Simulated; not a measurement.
Consider the redistribution: `[F][GeH]1[O][SiH2]1` + `B[SiH2][SiH](C)N` → `[NH2][GeH]1[O][SiH2]1` + `B[SiH2][SiH](C)F`.

Isolated molecules relaxed with PBE0-D4/def2-TZVP; ΔE leaves out vibrations. CBS: MP2 limit from def2 TZ/QZ plus the TZ coupled-cluster correction, frozen cores. Functionals use def2-TZVPP. B3LYP here is the variant with VWN-RPA as its local correlation; programs differ in this. For Ge outer-core shells are correlated without core-valence functions, which leaves a few kJ/mol of doubt a bond. Scalar relativity is left out up to krypton. One conformer a species, not always the lowest.

| level | ΔE (kJ/mol) | difference from CCSD(T)/CBS |
| --- | --- | --- |
| PBE-D4 | -29.5 | 13.0 |
| r2SCAN-D4 | -33.8 | 8.7 |
| PBE0-D4 | -35.0 | 7.5 |
| B3LYP-D4 | -34.6 | 7.9 |
| ωB97X-V | -38.0 | 4.5 |
| ωB97M-V | -36.4 | 6.1 |
| B2PLYP | -39.3 | 3.2 |
| PBE | -31.4 | 11.1 |
| r2SCAN | -34.5 | 8.0 |
| PBE0 | -36.8 | 5.7 |
| B3LYP | -37.5 | 5.0 |
| HF/def2-TZVPP | -46.7 | -4.2 |
| MP2/def2-TZVPP | -42.1 | 0.4 |
| SCS-MP2/def2-TZVPP | -42.1 | 0.4 |
| CCSD/def2-TZVPP | -42.6 | -0.1 |
| CCSD(T)/def2-TZVPP | -40.7 | 1.8 |
| HF/def2-QZVPP | -45.9 | -3.4 |
| MP2/def2-QZVPP | -42.8 | -0.3 |
| SCS-MP2/def2-QZVPP | -42.7 | -0.2 |
| HF/CBS(def2) | -45.8 | -3.3 |
| MP2/CBS(def2) | -43.9 | -1.4 |
| CCSD/CBS(def2) | -44.3 | -1.8 |
| CCSD(T)/CBS | -42.5 | 0 |

Largest T1 diagnostic among the species: 0.014.

From PBE to PBE0 (25 % exact exchange), in def2-TZVPP and without D4, ΔE moves by −5.4 kJ/mol. In def2-TZVPP, CCSD(T) changes the Hartree–Fock value by +6.0 kJ/mol (the triples alone add +1.8 kJ/mol) and MP2 changes it by +4.6 kJ/mol.

CCSD(T)/CBS has its own doubt, a few kJ/mol and more with outer-core shells, so smaller differences from it don't rank the levels.

Wall times of runs on species here (7 to 15 atoms): PBE-D4/def2-TZVPP single point (4 runs), 1.4 to 3.4 s each; r2SCAN-D4/def2-TZVPP single point (4 runs), 2.2 to 7 s each; B97M-V/def2-TZVPP single point (3 runs), 7 to 11 s each; wB97M-V/def2-TZVPP single point (4 runs), 5.5 to 17 s each; PBE0-D4/def2-TZVP relaxation (4 runs), 22 s to 1.9 min each; CCSD(T)/def2-TZVPP single point (4 runs), 2.1 to 4.3 min each. They ran on 2 to 4 threads of various AMD EPYC and Arm Neoverse processors (where recorded). Some hosts were shared, and the program was a development build.
